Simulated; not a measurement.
Og, configuration [Rn] 5f14 6d8 7s2 7p6 7d2 (a chosen configuration; the ground configuration is not known). Method: Dirac Kohn-Sham, PBE, spin-unpolarised, spherical densities, finite nucleus; open shells are shared between the two j in proportion to 2j + 1; Fermi nuclear charge, rms radius 6.14 fm (estimated from 0.836 A^(1/3) + 0.57 fm); computed with a radial shooting solver on a logarithmic mesh with Libxc functionals.

Spin-orbit splittings of the eigenvalues, e(l+1/2) - e(l-1/2), with zeta = 2 splitting/(2l+1) and mean radii in bohr:

shell,occ.,splitting (eV),zeta (eV),<r> j=l-1/2,<r> j=l+1/2
2p,6,14770,9850,0.02738,0.04195
3p,6,3606,2404,0.08867,0.1147
3d,10,569.7,227.9,0.09740,0.1042
4p,6,1046,697.3,0.2025,0.2492
4d,10,157.8,63.14,0.2400,0.2518
4f,14,47.24,13.50,0.2306,0.2361
5p,6,311.3,207.5,0.4112,0.4997
5d,10,42.14,16.86,0.5219,0.5465
5f,14,9.819,2.805,0.6051,0.6190
6p,6,75.49,50.33,0.8420,1.045
6d,8,7.456,2.982,1.229,1.300
7p,6,12.12,8.081,1.935,2.561
7d,2,0.3320,0.1328,4.786,5.402

Run time: the run behind this needed 0.31 s of wall time on one thread (processor not recorded).
